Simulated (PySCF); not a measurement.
## Distorted geometries of Eu(OCH3)3

Eu(OCH3)3 (singlet in the valence; each metal's 4f electrons, 6 of them, lie in its core potential, out of spins and levels). PySCF 2.14.0, RKS r2SCAN, Eu lcecp-1-SVP with ECP52, O def2-SVP, C def2-SVP, H def2-SVP; non-relativistic Hamiltonian with scalar-relativistic core potentials where named; density fitting; no spin-orbit coupling. Relaxed geometry:

```xyz
16

Eu    0.0000    0.0000    0.0000
O     2.1021    0.0031    0.0000
C     3.4881   -0.0014    0.0000
H     3.9024    0.5149   -0.8898
H     3.9024    0.5149    0.8898
H     3.9027   -1.0303    0.0000
O    -1.0537    1.8189    0.0000
C    -1.7429    3.0215    0.0000
H    -2.3971    3.1221   -0.8898
H    -2.3971    3.1221    0.8898
H    -1.0591    3.8950    0.0000
O    -1.0484   -1.8220    0.0000
C    -1.7453   -3.0201    0.0000
H    -1.5053   -3.6371   -0.8898
H    -1.5053   -3.6371    0.8898
H    -2.8436   -2.8647    0.0000
```

Question: Order these distorted geometries by energy above the relaxed one, lowest first.
A.
```xyz
16

Eu   -0.0503   -0.0806    0.1714
O     1.9627   -0.0593    0.1483
C     3.4953   -0.0199    0.0430
H     3.8987    0.5288   -0.8339
H     3.9945    0.5604    0.8317
H     4.0476   -0.9390    0.0084
O    -1.2015    1.8785    0.0778
C    -1.7019    3.0361   -0.2563
H    -2.3657    3.0368   -0.8750
H    -2.3183    3.1199    1.0162
H    -1.2090    3.7992    0.0647
O    -1.1812   -1.8002   -0.0709
C    -1.6822   -3.0186    0.0110
H    -1.6021   -3.5089   -0.9147
H    -1.3310   -3.6156    0.7453
H    -2.7554   -2.9177   -0.1671
```
B.
```xyz
16

Eu   -0.1683    0.0585   -0.1083
O     2.0509   -0.0205    0.2119
C     3.4581   -0.1376    0.0373
H     3.6911    0.4810   -0.9997
H     3.8274    0.4932    1.0328
H     3.9456   -1.0023    0.1135
O    -1.1102    1.6853   -0.0411
C    -1.7760    3.1067   -0.1564
H    -2.2727    3.1776   -0.8810
H    -2.2561    3.1492    0.8953
H    -0.9525    3.9300    0.3428
O    -1.0739   -1.9688    0.0048
C    -1.6475   -2.7928   -0.0208
H    -1.3196   -3.7633   -1.0822
H    -1.5817   -3.6252    0.6541
H    -2.8147   -2.7711   -0.0029
```
C.
```xyz
16

Eu   -0.0249    0.0444   -0.0077
O     2.0890   -0.0395    0.0465
C     3.4677    0.0290   -0.0094
H     3.8924    0.5060   -0.8803
H     3.9365    0.4915    0.8808
H     3.9358   -0.9832    0.0178
O    -1.0393    1.8447    0.0023
C    -1.6955    2.9828   -0.0021
H    -2.4147    3.0859   -0.8685
H    -2.3874    3.0901    0.8596
H    -1.0119    3.8888    0.0591
O    -1.0709   -1.7897    0.0242
C    -1.7595   -3.0125   -0.0322
H    -1.5288   -3.6368   -0.9195
H    -1.5206   -3.6026    0.8376
H    -2.8678   -2.8991   -0.0081
```

Answer: C (0.27 eV), A (4.88 eV), B (11.02 eV).

Question: Which forces (eV/Å) act in the one that lies 11.02 eV up?

Answer: 
```
Eu    4.84  -5.06   0.31
O    -1.05  -1.20  -0.95
C    -2.91   8.86   0.76
H     0.26  -1.56   2.45
H     0.19  -1.12  -2.58
H     1.62  -4.74  -0.08
O    -3.82   7.29  -0.90
C    11.35  -2.25  17.89
H    -7.80   1.62 -11.83
H    -0.86  -0.31  -2.05
H    -1.62  -1.84  -2.98
O    25.47  37.83   1.17
C   -25.51 -37.80  -3.20
H    -0.92   1.43   0.90
H     0.84  -1.50   2.02
H    -0.09   0.36  -0.92
```
Forces carry noise of the integration grid, about 0.01 to 0.03 eV/Å.

No frequency check is given that shows the relaxed geometry to be a minimum. An lcecp potential fixes the number of 4f electrons, so in runs with it no electron can move into or out of that shell.

Timing: 4 timed runs behind this (inputs of 16 atoms) took 9.6 to 40 s of wall time each, on 4 threads of Arm Neoverse V2. The hosts were shared with other jobs.
